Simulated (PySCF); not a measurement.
# NMR parameters of Ga(NCMe)Me3

Ga(NCMe)Me3, C5H12GaN, point group C1.

Geometry:
| atom | x (Å) | y (Å) | z (Å) |
| --- | --- | --- | --- |
| Ga1 | 0.006 | 0.007 | -1.164 |
| N2 | 0.028 | -0.012 | 1.042 |
| C3 | 0.013 | -0.020 | 2.195 |
| C4 | -0.008 | -0.031 | 3.643 |
| H5 | 0.472 | 0.878 | 4.030 |
| H6 | 0.532 | -0.911 | 4.019 |
| H7 | -1.047 | -0.067 | 4.000 |
| C8 | 1.975 | 0.017 | -1.447 |
| H9 | 2.202 | -0.026 | -2.525 |
| H10 | 2.465 | -0.851 | -0.978 |
| H11 | 2.445 | 0.932 | -1.052 |
| C12 | -0.992 | 1.712 | -1.398 |
| H13 | -1.084 | 1.953 | -2.471 |
| H14 | -0.478 | 2.561 | -0.918 |
| H15 | -2.014 | 1.653 | -0.990 |
| C16 | -0.991 | -1.695 | -1.425 |
| H17 | -1.983 | -1.664 | -0.947 |
| H18 | -0.445 | -2.567 | -1.029 |
| H19 | -1.156 | -1.875 | -2.501 |

GIAO calculations in PySCF 2.14.0 with density-fitted response routines on the PBE0-D3(BJ)/def2-SVP structure: isolated species, non-relativistic, equivalent atoms averaged; basis pcSseg-1 (pcSseg-2 on Ga).

(1) Give the isotropic shieldings (ppm) with B3LYP, PBE, PBE0.

(2) And the chemical shifts, against references computed in the same way?

(3) Which part of the shielding of Ga1 depends on the functional?

(4) What couplings does PBE/pcJ-1 (pcSseg-1 on Ga) (spin–dipole term only in couplings to heteroatoms) give?

Answers

(1) 
```
                             atoms                        environment  B3LYP    PBE   PBE0
                               Ga1                Ga bonded to 3 C, N   1280   1237   1311
                                N2           nitrogen bonded to C, Ga   -5.3   -1.7   -0.8
                                C3              carbon bonded to C, N   58.2   61.3   62.0
                                C4            carbon bonded to C, 3 H  178.6  179.3  183.2
                        C8/C12/C16           carbon bonded to Ga, 3 H  185.9  186.3  191.6
                          H5/H6/H7   hydrogen on a carbon bonded to C  29.36  29.20  29.25
H9/H10/H11/H13/H14/H15/H17/H18/H19  hydrogen on a carbon bonded to Ga  31.79  31.57  31.70
                HOMO–LUMO gap (eV)                                  –   5.73   3.97   6.24
```

(2) 
```
                             atoms  nucleus, reference  B3LYP    PBE   PBE0
                               Ga1  71Ga, [Ga(H2O)6]3+    519    510    506
                                N2            15N, NH3  268.8  266.8  266.5
                                C3            13C, TMS  121.0  118.7  122.4
                                C4            13C, TMS    0.6    0.8    1.2
                        C8/C12/C16            13C, TMS   -6.7   -6.2   -7.2
                          H5/H6/H7             1H, TMS   2.02   1.99   2.02
H9/H10/H11/H13/H14/H15/H17/H18/H19             1H, TMS  -0.41  -0.37  -0.44
```

(3) Diamagnetic: B3LYP 2643, PBE 2644, PBE0 2644 ppm; paramagnetic: B3LYP -1363, PBE -1407, PBE0 -1333 ppm. The diamagnetic part, set mainly by inner electrons, hardly moves; the paramagnetic part goes with low-lying magnetically allowed excitations and carries the spread.

(4) 1J(C4,H5) = 131.4, 1J(C8,H9) = 117.2, 1J(C3,C4) = 61.3, 1J(N2,C3) = -23.5, 2J(H5,H6) = -16.1, 2J(H9,H10) = -11.6, 2J(C3,H5) = -8.4, 2J(C8,C12) = 7.0, 2J(N2,C4) = 2.6, 2J(N2,C8) = -2.2 Hz (averaged over equivalent pairs; isotopes 13C, 1H, 15N).

Relativistic effects, spin–orbit coupling among them, are left out; they matter for Ga and for the light atoms bonded to it. Experimental scales use liquid or dissolved standards, which lie at an offset from isolated NH3 (liquid NH3: subtract about 20 ppm). Unscaled 15N shifts of sp2 nitrogen come out 20 to 40 ppm too high even then.

Wall times with 19 atoms in the input: B3LYP/pcSseg-1 Ga:pcSseg-2 NMR shielding, 41 s; PBE/pcSseg-1 Ga:pcSseg-2 NMR shielding, 48 s; PBE0/pcSseg-1 Ga:pcSseg-2 NMR shielding, 51 s; PBE/pcJ-1 Ga:pcSseg-1 indirect spin-spin coupling, 74 s. They ran on one thread of Arm Neoverse V2. The times give a sense of scale, and aren't a controlled comparison. The hosts were shared with other jobs, which can slow a run.
